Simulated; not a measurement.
Consider the ligand exchange at the Al–C bond: `C[CH]([SiH3])[AlH][NH2]` + `BS` → `B[S][AlH][NH2]` + `CC[SiH3]`.

Computed with an electronic-structure code on PBE0-D4/def2-TZVP structures; ΔE is electronic, products minus reactants. CCSD(T)/CBS is the MP2 limit (def2-TZVPP, def2-QZVPP) plus CCSD(T) − MP2 in def2-TZVPP, frozen cores. This one scheme is used for every species. Each species was taken in one conformer, which may not be the lowest.

| species | HF/def2-TZVPP energy (Eh) |
| --- | --- |
| `C[CH]([SiH3])[AlH][NH2]` | -666.96685 |
| `BS` | -423.99609 |
| `B[S][AlH][NH2]` | -721.64086 |
| `CC[SiH3]` | -369.36557 |

(1) Work out ΔE.

Largest T1 diagnostic among the species: 0.015.

Results:

(1) ΔE = (-721.64086) + (-369.36557) − (-666.96685) − (-423.99609) = -0.04349 Eh = -114.2 kJ/mol. CCSD(T)/CBS gives -100.5 kJ/mol.

From PBE to PBE0 (25 % exact exchange), in def2-TZVPP and without D4, ΔE moves by −3.9 kJ/mol. The D4 term adds +4.0 kJ/mol with B3LYP and +2.5 kJ/mol with PBE0; it sums over pairs of atoms, weighted by their polarisabilities, and B3LYP, whose exchange is more repulsive, gets the larger term. In def2-TZVPP, CCSD(T) changes the Hartree–Fock value by +16.0 kJ/mol (the triples alone add +1.7 kJ/mol) and MP2 changes it by +13.2 kJ/mol.

B3LYP here is the variant with VWN-RPA as its local correlation; programs differ in this.

Wall-clock times of runs on species here (5 to 15 atoms): PBE0-D4/def2-TZVPP single point (4 runs), 0.55 to 4.1 s each on 2 to 4 threads; PBE0-D4/def2-TZVP vibrational analysis (3 runs), 8 s to 2 min each on 2 threads. They ran on AMD EPYC 7R13 or Arm Neoverse V2 (where recorded). Some hosts were shared with other jobs. The program was a development build.
